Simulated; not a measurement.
Correlation energies from several functionals, in hartree. Species: C3+ [He] 2s1; Li2+ 1s1; Bk4+ [Rn] 5f7; Al2+ [Ne] 3s1. Calculated with a radial shooting solver on a logarithmic mesh with Libxc functionals: non-relativistic Kohn-Sham, LDA (Slater exchange, Perdew-Wang correlation), spin-polarised, spherical densities, point nucleus. Every spin shell is full or empty, so the densities are truly spherical. Functionals are evaluated on that one density, not self-consistently.

functional        C3+       Li2+     Bk4+      Al2+
PW92         -0.20279  -0.034012  -10.085  -0.87670
PZ           -0.20197  -0.034136  -10.089  -0.87355
Chachiyo     -0.19918  -0.033672  -9.9752  -0.86093
OP (B88)    -0.075863          0  -5.0872  -0.43145
TPSS        -0.054445          0  -6.0033  -0.39314
SCAN        -0.054703          0  -6.0580  -0.39009
r2SCAN      -0.054795          0  -6.0673  -0.39347
B95         -0.072899          0  -7.5388  -0.46197
Tao-Mo      -0.039133          0  -5.8928  -0.35390

Run times: 4 timed runs behind this took 0.06 to 0.35 s of wall time each, on one thread of Arm Neoverse V1. The hosts were shared with other jobs.
